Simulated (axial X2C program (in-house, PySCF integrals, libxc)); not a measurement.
# Worked dissociation energy of ZnAt: HF, scalar-relativistic

Calculated with an axial X2C code built on PySCF integrals. Spin-free means the one-electron spin-free X2C Hamiltonian. Basis: At dyall-cv3z [12s14p10d5f1g], Zn dyall-cv3z [9s10p6d3f2g] (cores contracted in-house); Gaussian nuclei, density fitting, unrestricted open shells. Masses: At 209.987 u, Zn 63.929 u.

Molecular state: M_S = 1/2, Λ = 0 (beyond evenly filled blocks: σα).

| Property | Result |
| --- | --- |
| E(At) (2M_S = 1, M_L = 0) | -22867.473556 hartree |
| E(Zn) (2M_S = 0, M_L = 0) | -1794.315040 hartree |
| E(ZnAt) at Re | -24661.822134 hartree |
| ωe | 195.1 cm⁻¹ |
| ωexe | 0.614 cm⁻¹ |

Problem. Work out De and D0.

Solution. De = -22867.473556 + (-1794.315040) − (-24661.822134) = 0.03354 hartree = 0.913 eV. The zero-point energy is ωe/2 − ωexe/4 = 97 cm⁻¹ = 0.012 eV, so D0 = 0.901 eV.

The state is one determinant whose occupation by symmetry is held fixed; it was picked as the lowest of a PBE0 search that is not exhaustive. De is counted from the lowest determinant-based energies of the atoms at the same level, without counterpoise correction. Spin–orbit coupling changes these values markedly for this molecule (Re by over 0.02 Å or De by over 0.25 eV), so the spin-free numbers are a model. Spin-free De lacks the spin–orbit lowering of the heavy p-block atom, a tenth of an eV or more for 4p and 5p, up to an eV for 6p and one to two eV for 7p atoms, less what an open-shell molecule gains itself.

Hartree–Fock lacks correlation and underbinds, often by eV.

The levels of this run spread widely (ωe from 159 to 209 cm⁻¹), so these constants depend on the method.

Each atomic determinant is the lowest at this level and need not be a pure term. Totals compare only within one Hamiltonian and basis.

The calculation behind this (2 atoms in its input) took 6.1 s (wall time) on 2 threads of Intel Xeon Platinum 8259CL (Skylake/Cascade Lake). The host was shared with other jobs, which can slow a run.
